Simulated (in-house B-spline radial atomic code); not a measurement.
A run on Bi⁻ that did not converge. Method: scalar-relativistic (X2C) BHandHLYP, spin-polarised, spherical fractional occupations, Fermi nucleus of rms radius 5.5211 fm; computed with a B-spline radial code for spherical atoms.

Command:
```bash
python run_scf.py task.json out
```
Settings (nuclear radius in fm, mass in u):
```
Z                83
configuration    [Xe] 4f14 5d10 6s2 6p4
hamiltonian      x2c
method           bhandhlyp
spin_polarised   True
nucleus          fermi
rms_radius       5.5211
atomic_mass      208.9804
speed_of_light   137.035999084
```

First and last ten iterations of the last attempt (damped for 15 steps, keeping 80 % of the old Fock matrix, then DIIS):
```
 iter        energy (Eh)    residual
    1      -21534.020842    8.96e-01
    2      -21534.159372    1.89e-01
    3      -21534.961880    1.06e-01
    4      -21535.210890    5.97e-02
    5      -21535.303221    3.27e-02
    6      -21535.324385    2.03e-02
    7      -21535.321529    1.54e-02
    8      -21535.331816    1.14e-02
    9      -21535.330292    1.02e-02
   10      -21535.331555    7.75e-03
  111      -21535.338867    5.02e-03
  112      -21535.336621    6.76e-03
  113      -21535.348408    4.42e-03
  114      -21535.341399    5.95e-03
  115      -21535.340054    6.26e-03
  116      -21535.333424    7.74e-03
  117      -21535.334864    7.27e-03
  118      -21535.344387    5.37e-03
  119      -21535.343016    5.64e-03
  120      -21535.356284    7.18e-04
 not converged after 120 iterations
```

The smallest residual met was 7.2e-04; the threshold is about 8e-07. No energy from this run should be used.Radii and densities under X2C are those of the two-component orbitals, without the picture-change correction, which makes inner s shells of heavy atoms about 5 % too small.

Timing: the run behind this lasted 6.9 s of wall time on one thread (processor not recorded).
